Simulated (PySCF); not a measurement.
Relativistic effects on the NMR shieldings of SMILES O=c1cc1I, C3HIO

Mapped SMILES: `[O:1]=[c:2]1[cH:3][c:4]1[I:5]`. Hydrogens are named by the atom that carries them.

Method: GIAO shieldings at PBE0/pcJ-1 (dyall-v2z on I), no solvent, Gaussian nuclear model, structure from PBE0-D3(BJ)/def2-SVP; PySCF integrals, density fitting.

Isotropic shieldings, Schrödinger Hamiltonian:
```
atoms  σ (ppm)
   I5     3334
   O1      2.3
   C2     33.2
   C3      3.1
   C4     19.1
H(C3)    21.67
```

(1) Give the shieldings of the two-component calculation and the changes.

(2) How much does spin–orbit coupling lower the total energy, and what happens to the HOMO–LUMO gap?

Results:

(1) 
```tsv
atoms	place against the nearest atom past Zn	scalar change	spin change	σ, full (ppm)
I5	itself	-143	+1368	4560
O1	3 bonds away	+0.4	+2.3	5.0
C2	2 bonds away	-0.4	+2.5	35.3
C3	2 bonds away	+0.8	+1.1	5.0
C4	bonded	-3.1	+55.9	71.9
H(C3)	3 bonds away	+0.08	-0.38	21.37
```

Scalar change: spin-free X2C less non-relativistic. Spin change: spin–orbit X2C less spin-free X2C; at a heavy nucleus it also holds the spin-dependent field terms, which shield all compounds of the element alike (a few ppm at F already). Among H and C the largest spin change is at C4 (bonded): shielded by 55.9 ppm, so its chemical shift falls against a spin-free estimate.

(2) With screened-nuclear spin–orbit coupling the energy falls by 33.6 eV, nearly all of it in the cores of the heavy atoms; the gap goes from 5.83 to 5.78 eV.

Cost: 3 timed runs behind this (PBE0/pcJ-1 I:dyall-v2z NMR shielding; inputs of 6 atoms) took 18 to 65 s of wall time each, on one thread of AMD EPYC 9R45. The hosts were shared with other jobs, which can slow a run.
